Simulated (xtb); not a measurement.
AlCl₃, singlet, geometry from GFN2-xTB (such geometries of metal compounds can be far from the true shape), atoms displaced at random by about 0.1 Å a coordinate.

Input for xtb:
```
$ xtb mol.xyz --gfn 2 --opt --json

# file mol.xyz
4

Al    -0.06960585    -0.03327555     0.07987032
Cl     0.18451525     2.05818485     0.15097204
Cl     1.81420103    -1.22302799     0.04178069
Cl    -1.72460414    -0.86887706    -0.11347591
```

Question: What does this run give for the HOMO-LUMO gap, dipole moment, total energy at the end of the optimisation?

Answer: 
```yaml
HOMO-LUMO gap: 4.58 eV
dipole_moment: 0.02 D  # zero by symmetry in the ideal planar trigonal shape; the rest is left by the optimiser's finite threshold
total_energy_at_the_end_of_the_optimisation: -14.9260 Eh
```
